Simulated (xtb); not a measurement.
xtb input (GFN1-xTB):

```bash
xtb mol.xyz --gfn 1 --sp --chrg 0 --uhf 1
```
mol.xyz:
```
2

Hf    -0.00000000    -0.00000000    -0.02516637
H      0.00000000     0.00000000     1.81197847
```

Output:

```
           -------------------------------------------------
          |                Calculation Setup                |
           -------------------------------------------------

           -------------------------------------------------
          |                 G F N 1 - x T B                 |
           -------------------------------------------------

        Reference                      10.1021/acs.jctc.7b00118
      * Hamiltonian:
        H0-scaling (s, p, d)           1.850000    2.250000    2.000000
        zeta-weighting                 0.000000
      * Dispersion:
        s8                             2.400000
        a1                             0.630000
        a2                             5.000000
        s9                             0.000000
      * Repulsion:
        kExp                           1.500000
        rExp                           1.000000
      * Coulomb:
        alpha                          2.000000
        third order                    atomic
        anisotropic                    false
      * Halogen bond correction:
        rad-scale                      1.300000
        damping                        0.440000

          ...................................................
          :                      SETUP                      :
          :.................................................:
          :  # basis functions                  12          :
          :  # atomic orbitals                  11          :
          :  # shells                            5          :
          :  # electrons                         5          :
          :  # halogen bonds                     0          :
          :  max. iterations                   250          :
          :  Hamiltonian                  GFN1-xTB          :
          :  restarted?                      false          :
          :  GBSA solvation                  false          :
          :  PC potential                    false          :
          :  electronic temp.          300.0000000     K    :
          :  accuracy                    1.0000000          :
          :  -> integral cutoff          0.2500000E+02      :
          :  -> integral neglect         0.1000000E-07      :
          :  -> SCF convergence          0.1000000E-05 Eh   :
          :  -> wf. convergence          0.2000000E-04 e    :
          :  Broyden damping             0.4000000          :
          :  net charge                          0          :
          :  unpaired electrons                  1          :
          ...................................................

 iter      E             dE          RMSdq      gap      omega  full diag
   1     -1.4070897 -0.140709E+01  0.649E+00    0.00       0.0  T
   2     -1.4098148 -0.272510E-02  0.401E+00    0.00       1.0  T
   3     -1.4098773 -0.625203E-04  0.341E-01    0.00       1.0  T
   4     -1.4100197 -0.142349E-03  0.140E-02    0.00       5.1  T
   5     -1.4100197 -0.922799E-08  0.729E-03    0.00       9.7  T
   6     -1.4100197 -0.428395E-09  0.515E-05    0.00    1373.1  T
   7     -1.4100197 -0.142109E-13  0.122E-05    0.00    5793.5  T

   *** convergence criteria satisfied after 7 iterations ***

         #    Occupation            Energy/Eh            Energy/eV
      -------------------------------------------------------------
         1        2.0000           -0.3971254             -10.8063
         2        2.0000           -0.2130874              -5.7984
         3        0.2499           -0.1857674              -5.0550 (HOMO)
         4        0.2499           -0.1857674              -5.0550 (LUMO)
         5        0.2499           -0.1857674              -5.0550
         6        0.2499           -0.1857674              -5.0550
         7        0.0002           -0.1788232              -4.8660
         8                         -0.1289020              -3.5076
       ...                                ...                  ...
        11                          0.4641863              12.6312
      -------------------------------------------------------------
                  HL-Gap            0.0000000 Eh            0.0000 eV
             Fermi-level           -0.1934487 Eh           -5.2640 eV

 SCC (total)                   0 d,  0 h,  0 min,  0.002 sec
 SCC setup                      ...        0 min,  0.000 sec (  7.499%)
 Dispersion                     ...        0 min,  0.000 sec (  2.324%)
 classical contributions        ...        0 min,  0.000 sec (  1.146%)
 integral evaluation            ...        0 min,  0.000 sec ( 20.672%)
 iterations                     ...        0 min,  0.001 sec ( 48.956%)
 molecular gradient             ...        0 min,  0.000 sec ( 11.421%)
 printout                       ...        0 min,  0.000 sec (  7.385%)

         :::::::::::::::::::::::::::::::::::::::::::::::::::::
         ::                     SUMMARY                     ::
         :::::::::::::::::::::::::::::::::::::::::::::::::::::
         :: total energy              -1.407734144460 Eh    ::
         :: gradient norm              0.011737924330 Eh/a0 ::
         :: HOMO-LUMO gap              0.000000000000 eV    ::
         ::.................................................::
         :: SCC energy                -1.410019697278 Eh    ::
         :: -> electrostatic           0.021142652555 Eh    ::
         :: repulsion energy           0.002458951356 Eh    ::
         :: dispersion energy         -0.000173398538 Eh    ::
         :: halogen bond corr.         0.000000000000 Eh    ::
         :: add. restraining           0.000000000000 Eh    ::
         :: total charge              -0.000000000613 e     ::
         :::::::::::::::::::::::::::::::::::::::::::::::::::::

           -------------------------------------------------
          |                Property Printout                |
           -------------------------------------------------

    * Orbital Energies and Occupations

         #    Occupation            Energy/Eh            Energy/eV
      -------------------------------------------------------------
         1        2.0000           -0.3971254             -10.8063
         2        2.0000           -0.2130874              -5.7984
         3        0.2499           -0.1857674              -5.0550 (HOMO)
         4        0.2499           -0.1857674              -5.0550 (LUMO)
         5        0.2499           -0.1857674              -5.0550
         6        0.2499           -0.1857674              -5.0550
         7        0.0002           -0.1788232              -4.8660
         8                         -0.1289020              -3.5076
         9                         -0.1289020              -3.5076
        10                          0.0200406               0.5453
        11                          0.4641863              12.6312
      -------------------------------------------------------------
                  HL-Gap            0.0000000 Eh            0.0000 eV
             Fermi-level           -0.1934487 Eh           -5.2640 eV

  Mulliken/CM5 charges         n(s)   n(p)   n(d)
     1Hf    0.36240  0.35481   1.605  0.713  1.319
     2H    -0.36240 -0.35481   1.362  0.000  0.000

Wiberg/Mayer (AO) data.
largest (>0.10) Wiberg bond orders for each atom

 ---------------------------------------------------------------------------
     #   Z sym  total        # sym  WBO       # sym  WBO       # sym  WBO
 ---------------------------------------------------------------------------
     1  72 Hf   0.946 --     2 H    0.946
     2   1 H    0.946 --     1 Hf   0.946
 ---------------------------------------------------------------------------

Topologies differ in total number of bonds
Writing topology from bond orders to xtbtopo.mol

 dipole moment from electron density (au)
Note: The following floating-point exceptions are signalling: IEEE_DENORMAL
normal termination of xtb
     X       Y       Z
   0.0000   0.0000  -1.0523  total (Debye):    2.675

           -------------------------------------------------
          | TOTAL ENERGY               -1.407734144460 Eh   |
          | GRADIENT NORM               0.011737924330 Eh/α |
          | HOMO-LUMO GAP               0.000000000000 eV   |
           -------------------------------------------------

------------------------------------------------------------------------
------------------------------------------------------------------------
 total:
 SCF:
```
